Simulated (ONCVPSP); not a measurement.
# Ra (Z = 88), ONCV: configuration errors across variants

Ra, optimised norm-conserving Vanderbilt (ONCV), made with ONCVPSP 4.0.1 (LDA (Perdew-Zunger), scalar-relativistic). Core [Xe] 4f14 5d10, reference 6s2 6p6 7s1.5 7p0.5. Waves: 6s+7s: rc 2.60 bohr, ncon 4, nbas 7, qcut 3.9 1/bohr, 2 projectors; 6p+7p: rc 3.15 bohr, ncon 4, nbas 9, qcut 3.7 1/bohr, 2 projectors; d scattering state at 0.08 Ha: rc 3.40 bohr, ncon 5, nbas 9, qcut 2.6 1/bohr, 1 projector; f scattering state at 0.08 Ha: rc 2.75 bohr, ncon 4, nbas 7, qcut 3.7 1/bohr, 2 projectors, debl 2.5 Ha. Local part: polynomial inside 2.35 bohr (lpopt 5, dvloc0 0 Ha). Core correction: Teter function, fcfact 4.75, rcfact 1.55.

In the d channel the program set the typed energies aside and used 0.050 Ha.

All-electron excitation energies from the reference (eV): (1) 6s2 6p6 7s2 7p0 -1.200; (2) 6s2 6p6 7s1 7p0 4.446; (3) 6s2 6p6 7s0 7p0 14.802; (4) 6s2 6p6 7s1.5 7p0 1.055.

2 further variants failed, have other tests or another functional or relativity, and are left out.

Errors AE − PS in meV (a dash: test not solved or not reliable):

| change | (1) | (2) | (3) | (4) | bound ghosts | GHOST(+) flags above zero |
| --- | --- | --- | --- | --- | --- | --- |
| base | -0.2 | -1.1 | -6.4 | -0.4 | none | s |
| core correction Teter function, fcfact 4.75, rcfact 2.08 | -3.0 | -7.2 | -113 | -0.7 | none | s |
| d: nproj 3 | -0.2 | -1.1 | -6.4 | -0.4 | none | s |
| p: rc 3.3 | -0.2 | -1.1 | -6.3 | -0.4 | none | s |
| f: ncon 5, nbas 8 | -0.2 | -1.1 | -6.4 | -0.4 | none | s |

Q: Give the same row for: core correction Teter function, fcfact 5.4, rcfact 1.55.

A: -0.2, -1.1, -6.8, -0.4; bound ghosts: none; GHOST(+) flags above zero: s.

Timing: 6 timed runs behind this needed 6.5 to 7.5 s of wall time each (median 6.6 s), on one thread (processor not recorded).
